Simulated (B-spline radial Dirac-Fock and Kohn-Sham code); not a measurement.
**Binding energies of Cm³⁺ in different valence configurations**

Level of theory: Dirac-Fock (average of configuration) total-energy differences with a finite nucleus, the Breit interaction including its frequency dependence, and self-energy and vacuum-polarisation corrections; a B-spline atomic structure program. Correlation energy is missing from these numbers.

Reference: the tabulated ground configuration [Rn] 5f7, with 1s 128264.1 eV, 2p3/2 19004.2 eV, 3d3/2 4261.4 eV, 4s 1725.9 eV, 5d5/2 152.7 eV, 6p1/2 64.35 eV, Kα1 109259.9 eV, Kβ1 123382.9 eV, Lα1 14957.8 eV, Lβ2 18099.1 eV.

Shifts from the reference in eV.

| configuration | average energy | 1s | 2p3/2 | 3d3/2 | 4s | 5d5/2 | 6p1/2 | Kα1 | Kβ1 | Lα1 | Lβ2 |
| --- | --- | --- | --- | --- | --- | --- | --- | --- | --- | --- | --- |
| [Rn] 5f5 6d2 | +16.62 | +11.97 | +12.78 | +13.62 | +13.63 | +10.92 | +7.01 | -0.81 | -1.78 | -0.88 | -0.74 |
| [Rn] 5f5 7s2 | +20.76 | +16.79 | +17.87 | +18.62 | +18.64 | +15.66 | +10.78 | -1.08 | -1.96 | -0.79 | -0.53 |
| [Rn] 5f6 7p1 | +13.99 | +9.52 | +10.03 | +10.38 | +10.38 | +9.03 | +6.65 | -0.51 | -0.93 | -0.37 | -0.27 |
| [Rn] 5f6 7s1 | +7.62 | +8.11 | +8.65 | +9.00 | +9.01 | +7.68 | +5.34 | -0.53 | -0.95 | -0.37 | -0.27 |
| [Rn] 5f6 6d1 | +6.70 | +5.87 | +6.26 | +6.66 | +6.68 | +5.41 | +3.51 | -0.39 | -0.85 | -0.42 | -0.37 |

Values without a named source are computed, but for edge energies of neutral atoms, which are taken from tables.
